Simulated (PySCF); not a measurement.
In(F)2(Cl)(HOMe) (CH4ClF2InO), SMILES CO.[F][In]([F])[Cl] (of its parts, which are bonded in the computed structure), neutral, multiplicity 1. Atoms are numbered in the order given.

```xyz
10

In     0.1356     0.0318     0.3281
F     -0.2431     1.9507     0.3727
F      2.0036    -0.3958    -0.1553
Cl    -1.2133    -1.5073     1.4136
C     -0.3427     1.0916    -2.6757
O      0.0712    -0.0517    -1.9267
H      0.0329     2.0214    -2.2242
H     -1.4393     1.1074    -2.6599
H     -0.0035     0.9959    -3.7169
H      1.0345    -0.1869    -1.9942
```

Coordinates come from a PBE0-D3(BJ)/def2-SVP optimisation. The structure was generated by enumeration; whether it is a known compound was not checked. The def2 effective core potentials stand for the cores of In; spin–orbit coupling is left out.

All values below come from PBE0/def2-TZVP in PySCF.

ESP charges are fitted to the potential on shells at 1.4 to 2.0 van der Waals radii. Atomic charges (e):

| atom | ESP fit | Mulliken | Löwdin |
|---|---|---|---|
| In1 | 1.05 | 1.19 | 0.13 |
| F2 | -0.45 | -0.50 | -0.26 |
| F3 | -0.49 | -0.52 | -0.29 |
| Cl4 | -0.30 | -0.36 | 0.10 |
| C5 | -0.10 | -0.23 | -0.33 |
| O6 | -0.52 | -0.43 | 0.07 |
| H7 | 0.10 | 0.17 | 0.12 |
| H8 | 0.14 | 0.15 | 0.13 |
| H9 | 0.11 | 0.15 | 0.12 |
| H10 | 0.45 | 0.37 | 0.21 |
